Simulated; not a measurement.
Species: the selenium ion Se+. Configuration: [Ar] 3d9 4s2 4p3 5p1 (not the ground configuration). Method: scalar-relativistic Kohn-Sham, BLYP, spin-polarised, spherical densities, finite nucleus; open shells are filled with parallel spins first; Fermi nuclear charge, rms radius 4.14 fm; computed with a radial shooting solver on a logarithmic mesh with Libxc functionals.

Normalised radial functions P(r) = r R(r), r in bohr:

r	3d down	4s up
0.004809	0.0001	0.0764
0.007527	0.0003	0.1066
0.01178	0.0009	0.1397
0.01829	0.0032	0.1637
0.02863	0.0110	0.1546
0.04446	0.0344	0.0782
0.06958	0.1014	-0.0846
0.1089	0.2646	-0.2565
0.1691	0.5730	-0.2277
0.2647	0.9950	0.1338
0.4143	1.2705	0.4501
0.6433	1.1148	0.1149
1.007	0.6238	-0.6383
1.563	0.2003	-0.8792
2.447	0.0278	-0.4486
3.83	0.0011	-0.0813
5.946	0.0000	-0.0041
9.307	0.0000	0.0000
14.45	0.0000	0.0000

3d down: eigenvalue -81.007 eV, 0 radial nodes, <r> = 0.608 bohr, 90 % of the charge inside 0.999 bohr. 4s up: eigenvalue -36.155 eV, 3 radial nodes at r = 0.0565, 0.231, 0.691 bohr, <r> = 1.62 bohr, 90 % of the charge inside 2.38 bohr.

Timing: the calculation behind this needed 0.21 s on one thread (processor not recorded).
